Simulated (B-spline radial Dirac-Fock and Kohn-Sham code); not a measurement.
# X-ray scattering factor of Pb⁴⁺

System: the Pb⁴⁺ ion, configuration 1s2 2s2 2p6 3s2 3p6 3d10 4s2 4p6 4d10 4f14 5s2 5p6 5d9 6s1 (an excited configuration).

Input file task.json (cfg lists n, l and occupation; rrms is the nuclear radius in fm):

```json
{"items": [{
  "Z": 82,
  "q": 4,
  "cfg": [[1, 0, 2], [2, 0, 2], [2, 1, 6], [3, 0, 2], [3, 1, 6], [3, 2, 10], [4, 0, 2], [4, 1, 6], [4, 2, 10], [4, 3, 14], [5, 0, 2], [5, 1, 6], [5, 2, 9], [6, 0, 1]],
  "A": 208,
  "rrms": 5.5012,
  "do": ["scatter"],
  "s": [0.0, 0.08, 0.09, 0.11, 0.13, 0.16, 0.19, 0.22, 0.27, 0.32, 0.38, 0.45, 0.54, 0.64, 0.76, 0.91, 1.08, 1.28, 1.53, 1.82, 2.17, 2.58, 3.08],
  "pz": [0, 0.1, 0.14, 0.19, 0.27, 0.37, 0.52, 0.73, 1.0, 1.4, 2.0, 2.7, 3.8, 5.3, 7.3, 10.0, 14.0, 20.0, 27.0, 38.0, 53.0],
  "hv_scatter": [1000, 5000, 8047.8, 10000, 17479.3, 20000, 200000, 1000000]
}]}
```

Command: `python xray_run.py task.json out`

The computed values come from a B-spline atomic structure program: Dirac-Fock orbitals of the configuration average with a finite nucleus. f₀ is the Fourier transform of the spherical electron density, S the Waller-Hartree incoherent function, and s = sin θ/λ.

| s (Å⁻¹) | f₀ | S |
| --- | --- | --- |
| 0 | 78.000 | 0.000 |
| 0.08 | 76.360 | 1.687 |
| 0.09 | 75.943 | 2.085 |
| 0.11 | 74.990 | 2.953 |
| 0.13 | 73.895 | 3.886 |
| 0.16 | 72.038 | 5.339 |
| 0.19 | 69.988 | 6.798 |
| 0.22 | 67.817 | 8.232 |
| 0.27 | 64.089 | 10.552 |
| 0.32 | 60.407 | 12.804 |
| 0.38 | 56.230 | 15.433 |
| 0.45 | 51.818 | 18.394 |
| 0.54 | 46.908 | 22.018 |
| 0.64 | 42.318 | 25.750 |
| 0.76 | 37.697 | 29.683 |
| 0.91 | 32.825 | 33.740 |
| 1.08 | 28.159 | 37.529 |
| 1.28 | 23.696 | 41.386 |
| 1.53 | 19.621 | 45.639 |
| 1.82 | 16.596 | 49.976 |
| 2.17 | 14.338 | 54.406 |
| 2.58 | 12.355 | 58.433 |
| 3.08 | 10.137 | 61.963 |

f₀ starts at the number of electrons, 78, and has fallen to half at s ≈ 0.73 Å⁻¹. The sum of ⟨r²⟩ over the electrons is 35.97 bohr².
